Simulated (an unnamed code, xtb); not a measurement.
C5H9FOS: 4 structures ranked

4 gas-phase structures of C5H9FOS, from a drawn sample of its isomers (lower ones may exist). Each was relaxed with GFN2-xTB; where two conformers were screened, the lower at r2SCAN-D4/def2-SVP//GFN2-xTB is listed:

A. `CSCC1(F)COC1`, a singlet
B. `CCC(=S)[C@H](F)OC`, a singlet
C. `FCS[C@@H]1CCCO1`, a singlet
D. `CS[C@@H]1CC[C@@H](F)O1`, a singlet

Question: Make a reasoned guess at their ranking by r2SCAN-D4/def2-SVP//GFN2-xTB single-point energy.

Answer: Calculated order at r2SCAN-D4/def2-SVP//GFN2-xTB: D (0.0), C (12.4), B (18.9), A (30.9) kcal/mol.

Energies above the lowest of each column, in kcal/mol; the last columns are at r2SCAN-D4/def2-SVP geometries and were run for some of them only (a dash: not run or not comparable):

```csv
structure,GFN2-xTB,HF/STO-3G,r2SCAN-D4/def2-SVP//GFN2-xTB,r2SCAN-D4/def2-SVP,CCSD(T)/def2-SVP + ΔMP2/def2-TZVPP
D,0.0,0.0,0.0,0.0,0.0
C,7.6,7.5,12.4,12.4,11.4
B,24.3,50.9,18.9,19.1,18.8
A,28.1,27.7,30.9,–,–
```

Every level run on D puts it lowest or level with the lowest. Flexible structures stand in one conformer each, not always the lowest. Frequencies (GFN2-xTB) were run for B, C, D alone. The ΔMP2 step shifts differences by up to 5.9 kcal/mol, which makes them less sure. ΔMP2 is the change of the MP2 energy from the smaller to the larger basis.

Over these structures GFN2-xTB departs from r2SCAN-D4/def2-SVP//GFN2-xTB by 3.3 kcal/mol on average once a common shift is removed. The r2SCAN-D4/def2-SVP//GFN2-xTB energy: about 2 s on a shared host (unnamed code, xtb 6.7.1).

Hardware for the timed runs behind this: 4 threads of Arm Neoverse V2. The machines were shared with other jobs. The unnamed code was a development build.
